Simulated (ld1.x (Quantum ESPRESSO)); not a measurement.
**PBEsol TM dataset for Po (Z = 84), scalar-relativistic all-electron reference.**

```json
{
 "Element": "polonium",
 "Generator": "ld1.x (Quantum ESPRESSO) 7.5",
 "Type": "norm-conserving Troullier–Martins (Kleinman–Bylander form)",
 "Functional": "PBEsol",
 "Relativity": "scalar-relativistic",
 "Frozen core": "[Xe] 4f14",
 "Valence charge": "16",
 "Reference configuration": "5d10 6s2 6p3 (charge +1)",
 "Partial waves": "6s (bound): rc 1.80 bohr; 6p (bound): rc 2.92 bohr; 5d (bound): rc 1.15 bohr",
 "Local potential": "all-electron potential smoothed inside 0.95 bohr (lloc = -1)",
 "Core correction": "a·sin(br)/r model core inside 0.80 bohr"
}
```

All-electron outer shells of the reference configuration (PBEsol, scalar-relativistic, ld1.x):

| shell | level (eV) | outermost node (bohr) | outermost maximum (bohr) |
| --- | --- | --- | --- |
| 5p | -114.74 | 0.47 | 0.83 |
| 5d | -41.76 | 0.50 | 0.99 |
| 6s | -25.06 | 0.96 | 1.77 |
| 6p | -13.02 | 1.10 | 2.24 |

What the tests gave:

```
Cutoffs needed      : 100 Ry and 140 Ry (the cutoffs (Ry, on a coarse ladder) from which the occupation-weighted sum of valence levels, in a spherical-Bessel basis at the reference potential, stays within 10 and 1 mRy of its value at 400 Ry)
Ghost test          : ghost states, extra bound levels that the all-electron valence spectrum of the same l lacks: s at -565.8 eV, p at -290.6 eV, s at -54.9 eV; a true bound ghost makes a file unfit for plane-wave use (spherical-Bessel basis up to 400 Ry, 20 bohr box)
Configuration tests : 1 of 7 tests not solved or not reliable; not counted: 5d10 6s2 6p1 (solver errors, printed error -4.6 eV)
```

Generation and tests took about 1.8 s on one core of a shared server CPU.
